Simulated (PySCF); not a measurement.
## A series of related molecules

Level of theory: PySCF 2.14.0, GIAO B3LYP/pcSseg-1 magnetisability, rotational g tensor and spin-rotation constants, non-relativistic, gas phase. Geometry: GFN2-xTB.

Each molecule in one low-energy conformer.

(1) How does the isotropic susceptibility change along this series?
- C=C(C=O)CCO (CH2 inserted into a C-C bond)
- CC/C=C(/C=O)CO (H on C replaced by C2H5)
- C=C(C=O)COC (H on O replaced by CH3)
- C#C/C=C(\C=O)CO (H on C replaced by ethynyl)
- O=C/C(=C\Cl)CO (H on C replaced by Cl)

## Answers

(1) 
```csv
molecule,"χ, cgs (10⁻⁶ cm³/mol)",magnetisability anisotropy (10⁻³⁰ J/T²)
C=C(C=O)CCO,-52.9,325
CC/C=C(/C=O)CO,-64.8,406
C=C(C=O)COC,-52.3,385
C#C/C=C(\C=O)CO,-55.3,327
O=C/C(=C\Cl)CO,-57.9,344
```
The isotropic susceptibility is lowest for CC/C=C(/C=O)CO and highest for C=C(C=O)COC.

Run times: 5 timed runs behind this (inputs of 12 to 18 atoms) took 15 to 31 s of wall time each (median 16 s), on one thread of Arm Neoverse V2. The hosts were shared with other jobs.
